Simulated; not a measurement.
All-electron atom: Ru in [Kr] 4d6.5 5s1 5p0.5 (fractional occupations, a model configuration).

All-electron calculation, scalar-relativistic Kohn-Sham, r2SCAN, spin-polarised, spherical densities, finite nucleus; open shells are filled with parallel spins first (spin-orbit coupling, left out, can overturn this in heavy ions); meta-GGA in the generalised Kohn-Sham scheme; Fermi nuclear charge, rms radius 4.4809 fm. Program: a radial shooting solver on a logarithmic mesh with Libxc functionals.

Energy parts (Ry):
total: -9062.68561
kinetic: 9371.83280
electron-nucleus: -21855.14269
Hartree: 3688.37372
exchange-correlation: -267.74944

Orbitals (lengths in bohr, moments of r in powers of bohr):
orbital  occ.  eigenvalue (Ry)      <r>      <r^4>
1s up       1        -1615.880  0.03344  5.922e-06
1s down     1        -1615.880  0.03344  5.921e-06
2s up       1        -233.4374   0.1456   0.001076
2s down     1        -233.3869   0.1456   0.001076
2p up       3        -208.8839   0.1270  0.0007727
2p down     3        -208.8465   0.1270  0.0007723
3s up       1        -41.64730   0.4017    0.05263
3s down     1        -41.63200   0.4017    0.05260
3p up       3        -33.50948   0.4024    0.05751
3p down     3        -33.48873   0.4024    0.05741
3d up       5        -20.45818   0.3842    0.05976
3d down     5        -20.41746   0.3841    0.05953
4s up       1         -6.02107    1.024      2.134
4s down     1         -5.80572    1.018      2.086
4p up       3         -3.76542    1.131      3.434
4p down     3         -3.53191    1.124      3.333
4d up       5         -0.61639    1.626      23.12
5s up       1         -0.45452    3.167      216.3
4d down   1.5         -0.36183    1.656      27.68
5s down     0         -0.23705    3.483      351.2
5p up     0.5         -0.13617    4.378      937.4

The highest occupied level is 5p up at -1.853 eV. The configuration is held as typed, so some empty levels lie below it. Summed over all electrons, <r^2> = 58.77 bohr^2, which gives a Langevin (diamagnetic) susceptibility term of -46.5 x 10^-6 cm^3/mol. The density falls to 0.001 e/bohr^3 at r = 4.64 bohr. The spin density at the nucleus is 12.53 e/bohr^3 (1s 0.12, 2s -1.29, 3s 1.25, 4s -3.03, 5s 15.47). Spin moment in Bohr magnetons: 5.

Timing: the run behind this took 0.25 s of wall time on one thread (processor not recorded).
